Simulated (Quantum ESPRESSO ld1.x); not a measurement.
Q: These are the eigenvalues of the occupied orbitals of an atom or ion with whole-number occupations (hartree). Method: scalar-relativistic Kohn-Sham, PBE, spin-unpolarised, spherical densities, point nucleus; computed with ld1.x of Quantum ESPRESSO 7.5.

| orbital | eigenvalue |
|---|---|
| 1s | -5391.26 |
| 2s | -1046.30 |
| 2p | -834.402 |
| 3s | -271.973 |
| 3p | -214.471 |
| 3d | -172.218 |
| 4s | -73.1257 |
| 4p | -54.4528 |
| 4d | -38.3500 |
| 4f | -22.1694 |
| 5s | -17.1292 |
| 5p | -11.1348 |
| 5d | -5.59847 |
| 6s | -2.68154 |
| 6p | -1.32826 |
| 5f | -0.59720 |
| 7d | -0.12678 |

Which element is it, and in what charge state? The configuration may be excited.

A: Z = 101, mendelevium, charge +1: Md+ in [Rn] 5f13 7d1. The list shows which subshells hold electrons but not how many an open one holds; the 1s level, -5391.3 hartree, gives Z - s = 103.8 by -(Z - s)^2/2, which with screening and relativity narrows Z to a few neighbours, and the depths of the outer levels then fix element, charge and occupations together.

The calculation behind this took 0.74 s on one thread (processor not recorded).
